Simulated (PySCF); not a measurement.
## Löwdin shares of the frontier orbitals

Species: Ti(OH)(NMe2)3, C6H19N3OTi (singlet state).
Cartesian coordinates in Å at the PBE0-D3(BJ)/def2-SVP level; atoms count from 1:
```xyz
30
C6H19N3OTi angstrom
Ti    -0.0255    0.0221    0.7037
O     -0.0578    0.0344    2.5188
H     -0.3852   -0.5587    3.1980
N      1.7421   -0.0671    0.0385
C      2.7631    0.6465    0.7593
C      2.2211   -0.7792   -1.1112
H      3.5764   -0.0250    1.1037
H      2.3402    1.1284    1.6560
H      3.2330    1.4384    0.1413
H      1.3967   -1.3218   -1.5972
H      2.6669   -0.0981   -1.8653
H      3.0069   -1.5169   -0.8464
N     -0.8425    1.5672   -0.0035
C     -1.9683    2.1332    0.6915
C     -0.4128    2.3279   -1.1430
H     -1.7751    3.1776    1.0107
H     -2.1951    1.5517    1.5990
H     -2.8810    2.1486    0.0616
H      0.4665    1.8586   -1.6078
H     -1.2077    2.4012   -1.9132
H     -0.1374    3.3668   -0.8679
N     -0.9569   -1.4387   -0.0329
C     -0.5091   -2.7228    0.4377
C     -2.0420   -1.4932   -0.9687
H     -1.3096   -3.2845    0.9612
H      0.3280   -2.6058    1.1486
H     -0.1418   -3.3652   -0.3885
H     -2.3243   -0.4772   -1.2791
H     -1.7726   -2.0663   -1.8796
H     -2.9396   -1.9829   -0.5384
```

Method used: TDDFT wB97X-D/def2-SVPD, vertical, gas phase, core orbitals frozen in the response (PySCF 2.14.0, density-fitted response routines).

Frontier orbitals with the atoms that hold most of them (Löwdin shares over 4%, at most four atoms; ? is withheld):

| orbital | ε (eV) | atoms |
| --- | --- | --- |
| LUMO+2 | 1.50 | Ti1 66%, O2 4%, N4 4% |
| LUMO+1 | 1.45 | Ti1 60%, O2 6%, H3 4% |
| LUMO | 1.37 | ? |
| HOMO | ? | N4 32%, N13 16%, N22 9%, Ti1 6% |
| HOMO-1 | -8.08 | ? |
| HOMO-2 | -8.27 | N22 23%, N4 18%, Ti1 14%, N13 9% |
| HOMO-3 | -10.36 | O2 36%, N4 13%, N13 11%, Ti1 10% |

(1) Give the leading atoms of the LUMO.

(2) Which atoms hold the HOMO-1, and with what shares?

(3) What is the HOMO energy, and the HOMO–LUMO gap?

## Answers

(1) Ti1 (bonded to 3 N and O) 72%; N13 (bonded to 2 C and Ti) 6%; N22 (bonded to 2 C and Ti) 5%. By element: titanium 72%, nitrogen 11% or more.

(2) N13 (bonded to 2 C and Ti) 29%; N22 (bonded to 2 C and Ti) 22%; Ti1 (bonded to 3 N and O) 11%; C14 (bonded to N and 3 H) 5%. By element: nitrogen 50% or more, titanium 11%, carbon 5% or more.

(3) ε(HOMO) = -7.70 eV; the gap is 9.07 eV (0.3334 hartree).

Question: How does S1 compare with the orbital gap of 9.07 eV?

Answer: S1 is at 4.10 eV (f = 0.012), 4.98 eV below the gap, made of HOMO→LUMO (87%). 

For S1 the Löwdin share of titanium is 6% in HOMO and 72% in LUMO (ligand-to-metal charge transfer by this measure).

Next come S2 at 4.28 eV (f 0.022), HOMO→LUMO+2 (47%), HOMO→LUMO+1 (25%), HOMO-1→LUMO (9%); S3 at 4.43 eV (f 0.0018), HOMO-2→LUMO (51%), HOMO-1→LUMO+2 (21%), HOMO-1→LUMO+1 (13%); S4 at 4.62 eV (f 0.076), HOMO-1→LUMO (41%), HOMO-1→LUMO+2 (17%), HOMO→LUMO+2 (13%); S5 at 4.75 eV (f 0.088), HOMO-2→LUMO (42%), HOMO-1→LUMO+2 (17%), HOMO-1→LUMO (16%).

Time and hardware: the TDDFT wB97X-D/def2-SVPD run behind this (30 atoms in its input) took 9.2 min on 2 threads of Intel Xeon at 2.5 GHz, with a peak memory of 3.4 GiB. The host was shared, so the time is rough.
